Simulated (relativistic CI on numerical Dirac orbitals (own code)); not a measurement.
Inner-shell lines of Rb2+

Computed by Dirac-Coulomb-Breit CI, separate exchange-only KLI orbitals for each configuration, model QED (radiative potential, 1s self-energy scaled to tabulated hydrogen-like ionisation energies), unscaled Slater integrals (own radial code, finite nucleus).

CI space (outside the closed core [Ne] 3s2 3d10): 3p6 4s2 4p5, 3p5 4s2 4p5 4d, 3p5 4s2 4p5 5s, 3p5 4s2 4p5 5d, 3p5 4s 4p6 5d, 3p5 4s 4p6 5s, 3p6 4s 4p6. Levels of other configurations are missing.

The table holds the strongest lines. The upper levels have an inner-shell vacancy. Auger decay, open to those above the ionisation limit, is not computed, and radiative decays to configurations outside the model are missing too. Absolute energies can be off by a few tenths of a per cent, and with unscaled integrals term splittings come out 10 to 25 % too wide, so close lines can change order. LS names give the leading component, which can be well under half, for lower levels too. Brackets number the levels in order of energy.

| E (eV) | Upper | Lower | A (s⁻¹) | gA (s⁻¹) |
| --- | --- | --- | --- | --- |
| 248.90 | 3p5 4s2 4p5 4d 2S_1/2 [15] | 3p6 4s2 4p5 2P°_1/2 [2] | 1.41e+10 | 2.81e+10 |
| 249.08 | 3p5 4s2 4p5 4d 2P_1/2 [10] | 3p6 4s2 4p5 2P°_3/2 [1] | 1.26e+10 | 2.51e+10 |
| 249.14 | 3p5 4s2 4p5 4d 2P_3/2 [11] | 3p6 4s2 4p5 2P°_3/2 [1] | 8.51e+09 | 3.41e+10 |
| 249.82 | 3p5 4s2 4p5 4d 2S_1/2 [15] | 3p6 4s2 4p5 2P°_3/2 [1] | 2.09e+10 | 4.19e+10 |
| 250.43 | 3p5 4s2 4p5 4d 2D_5/2 [21] | 3p6 4s2 4p5 2P°_3/2 [1] | 3.35e+10 | 2.01e+11 |
| 250.54 | 3p5 4s2 4p5 4d 2D_3/2 [32] | 3p6 4s2 4p5 2P°_1/2 [2] | 1.95e+10 | 7.80e+10 |
| 250.61 | 3p5 4s2 4p5 4d 2D_3/2 [34] | 3p6 4s2 4p5 2P°_1/2 [2] | 1.20e+10 | 4.80e+10 |
| 250.92 | 3p5 4s2 4p5 4d 2P_3/2 [26] | 3p6 4s2 4p5 2P°_3/2 [1] | 3.10e+10 | 1.24e+11 |
| 251.00 | 3p5 4s2 4p5 5s 2D_5/2 [27] | 3p6 4s2 4p5 2P°_3/2 [1] | 3.16e+10 | 1.89e+11 |
| 251.10 | 3p5 4s2 4p5 4d 2P_1/2 [40] | 3p6 4s2 4p5 2P°_1/2 [2] | 4.35e+10 | 8.69e+10 |
| 251.30 | 3p5 4s2 4p5 4d 2D_3/2 [44] | 3p6 4s2 4p5 2P°_1/2 [2] | 1.02e+10 | 4.09e+10 |
| 251.46 | 3p5 4s2 4p5 4d 2D_3/2 [32] | 3p6 4s2 4p5 2P°_3/2 [1] | 8.33e+09 | 3.33e+10 |
| 251.53 | 3p5 4s2 4p5 4d 2D_3/2 [34] | 3p6 4s2 4p5 2P°_3/2 [1] | 1.08e+10 | 4.32e+10 |
| 251.98 | 3p5 4s2 4p5 5s 2D_3/2 [48] | 3p6 4s2 4p5 2P°_1/2 [2] | 1.75e+10 | 7.00e+10 |
| 252.05 | 3p5 4s2 4p5 5s 2S_1/2 [49] | 3p6 4s2 4p5 2P°_1/2 [2] | 2.34e+10 | 4.68e+10 |
| 252.12 | 3p5 4s2 4p5 5s 2P_3/2 [42] | 3p6 4s2 4p5 2P°_3/2 [1] | 7.41e+09 | 2.96e+10 |
| 252.31 | 3p5 4s2 4p5 4d 2D_3/2 [52] | 3p6 4s2 4p5 2P°_1/2 [2] | 1.97e+10 | 7.88e+10 |
| 252.41 | 3p5 4s2 4p5 4d 2F_5/2 [45] | 3p6 4s2 4p5 2P°_3/2 [1] | 1.01e+10 | 6.08e+10 |
| 253.23 | 3p5 4s 4p6 5s 2P°_3/2 [153] | 3p6 4s 4p6 2S_1/2 [3] | 1.68e+10 | 6.74e+10 |
| 253.65 | 3p5 4s 4p6 5s 2P°_1/2 [154] | 3p6 4s 4p6 2S_1/2 [3] | 1.98e+10 | 3.95e+10 |
| 258.53 | 3p5 4s2 4p5 4d 2P_3/2 [59] | 3p6 4s2 4p5 2P°_3/2 [1] | 7.30e+09 | 2.92e+10 |
| 258.63 | 3p5 4s2 4p5 4d 4P_1/2 [61] | 3p6 4s2 4p5 2P°_3/2 [1] | 2.24e+10 | 4.48e+10 |
| 259.04 | 3p5 4s2 4p5 4d 2D_3/2 [80] | 3p6 4s2 4p5 2P°_1/2 [2] | 8.51e+09 | 3.41e+10 |
| 259.71 | 3p5 4s2 4p5 4d 2D_5/2 [77] | 3p6 4s2 4p5 2P°_3/2 [1] | 2.25e+10 | 1.35e+11 |
| 259.96 | 3p5 4s2 4p5 4d 2D_3/2 [80] | 3p6 4s2 4p5 2P°_3/2 [1] | 1.94e+10 | 7.75e+10 |
| 260.04 | 3p5 4s2 4p5 5s 4D_3/2 [100] | 3p6 4s2 4p5 2P°_1/2 [2] | 9.12e+09 | 3.65e+10 |
| 260.13 | 3p5 4s2 4p5 5d 2D_5/2 [81] | 3p6 4s2 4p5 2P°_3/2 [1] | 4.52e+09 | 2.71e+10 |
| 260.38 | 3p5 4s2 4p5 5d 2P_3/2 [82] | 3p6 4s2 4p5 2P°_3/2 [1] | 1.17e+10 | 4.66e+10 |
| 260.47 | 3p5 4s2 4p5 5d 2S_1/2 [83] | 3p6 4s2 4p5 2P°_3/2 [1] | 1.95e+10 | 3.90e+10 |
| 260.84 | 3p5 4s2 4p5 4d 2F_5/2 [97] | 3p6 4s2 4p5 2P°_3/2 [1] | 4.49e+09 | 2.69e+10 |
| 261.07 | 3p5 4s2 4p5 5s 2D_5/2 [101] | 3p6 4s2 4p5 2P°_3/2 [1] | 1.54e+10 | 9.25e+10 |
| 261.33 | 3p5 4s2 4p5 4d 2D_3/2 [119] | 3p6 4s2 4p5 2P°_1/2 [2] | 1.17e+10 | 4.68e+10 |
| 262.04 | 3p5 4s 4p6 5d 2P°_1/2 [163] | 3p6 4s 4p6 2S_1/2 [3] | 1.71e+10 | 3.42e+10 |
| 262.04 | 3p5 4s 4p6 5d 2D°_3/2 [164] | 3p6 4s 4p6 2S_1/2 [3] | 8.13e+09 | 3.25e+10 |
| 262.55 | 3p5 4s 4p6 5s 4P°_3/2 [166] | 3p6 4s 4p6 2S_1/2 [3] | 1.21e+10 | 4.83e+10 |

Time and hardware: the calculation behind this took 0.75 s (wall time) on one thread (processor not recorded).
